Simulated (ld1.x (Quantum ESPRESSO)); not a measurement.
Building the TM potential for At (Z = 85) (PBE, fully relativistic).

```json
{"Element": "astatine", "Generator": "ld1.x (Quantum ESPRESSO) 7.5", "Type": "norm-conserving Troullier–Martins (Kleinman–Bylander form)", "Functional": "PBE", "Relativity": "fully relativistic", "Frozen core": "[Xe] 4f14 5d10", "Valence charge": "7", "Reference configuration": "6s1.75 6p5.25", "Partial waves": "6s (bound): rc 1.70 bohr; 6p (bound): rc 2.35 bohr", "Local potential": "all-electron potential smoothed inside 1.40 bohr (lloc = -1)", "Core correction": "none"}
```

Open shells are filled in proportion to 2j + 1 (rel_dist='average').

(1) Estimate the cutoffs (Ry, on a coarse ladder) from which the occupation-weighted sum of valence levels, in a spherical-Bessel basis at the reference potential, stays within 10 and 1 mRy of its value at 400 Ry.

(2) Does the potential have ghost states?

(3) Which valence shell sets the plane-wave cutoff?

Results:

(1) 30 Ry and 55 Ry.

(2) Ghost states, extra bound levels that the all-electron valence spectrum of the same l lacks: s at -186.9 eV, p3/2 at -68.6 eV, p1/2 at -45.6 eV, d at -41.3 eV. A true bound ghost makes a file unfit for plane-wave use.

(3) 6s: its level needs 40 Ry to come within 1 mRy, against 30 Ry for 6p.

Its largest configuration-test error is -17 meV (6s2 6p3). 1 of 7 tests not solved or not reliable. Not counted: 6s2 6p1 (pseudo-atom not self-consistent, printed error -14.5 eV).

The calculation behind this needed 2.8 s (wall time) on one thread (processor not recorded).
